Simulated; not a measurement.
Reactions of `CC[SiH2][SeH]`.

Calculated with an electronic-structure code (gas phase, PBE0-D4/def2-TZVP geometries, no zero-point term in ΔE). CBS: MP2 limit from def2 TZ/QZ plus the TZ coupled-cluster correction, frozen cores. This one scheme is used for every species. For Br, Se outer-core shells are correlated without core-valence functions, which leaves a few kJ/mol of doubt a bond. Scalar relativity is left out up to krypton. Each species was taken in one conformer, which may not be the lowest.

| reaction | CCSD/CBS(def2) (kcal/mol) |
| --- | --- |
| `CC[SiH2][SeH]` + `C=C(C)O` → `C/C(O)=C\[SeH]` + `CC[SiH3]` | 28.9 |
| `CC[SiH2][SeH]` + H₂S → `CC[SiH2]S` + H₂Se | 1.9 |
| `CC[SiH2][SeH]` + HBr → `[SeH][SiH2]Br` + ethane | -23.8 |
| `CC[SiH2][SeH]` + NH₃ → `N[SiH2][SeH]` + ethane | -13.9 |
| `CC[SiH2][SeH]` + `C=C=C` → `C=C=C[SeH]` + `CC[SiH3]` | 27.5 |
| `CC[SiH2][SeH]` + `O[SiH2]C[SiH2]O` → `O[SiH2][SiH2][SeH]` + `CCC[SiH2]O` | 18.0 |
| `CC[SiH2][SeH]` + `CC=N` → `CC(=N)[SeH]` + `CC[SiH3]` | 21.8 |
| `CC[SiH2][SeH]` + NH₃ → `CCN` + `[SiH3][SeH]` | 17.4 |
| `CC[SiH2][SeH]` + `[CH3][AlH][CH]=N` → `[CH3][AlH][C](=N)[SeH]` + `CC[SiH3]` | 18.2 |

(1) Give the CCSD(T)/CBS values in the same order. (Best estimate.)

Largest T1 diagnostic: 0.012, for `[CH3][AlH][C](=N)[SeH]`.

## Answers

(1) Computed: 28.4, 1.9, -23.4, -13.4, 27.1, 17.9, 21.0, 17.9, 17.0 kcal/mol.

Wall times of runs on species here (2 to 15 atoms): PBE0-D4/def2-TZVP relaxation (23 runs), 0.6 to 92 s each on 2 to 4 threads, plus one NVIDIA H100 GPU for one of the runs; PBE0-D4/def2-TZVP vibrational analysis (17 runs), 2.9 s to 2.6 min each on 2 to 4 threads. They ran on various AMD EPYC, Arm Neoverse and Intel Xeon processors (where recorded). Some hosts and some GPUs were shared with other jobs. The program was a development build.
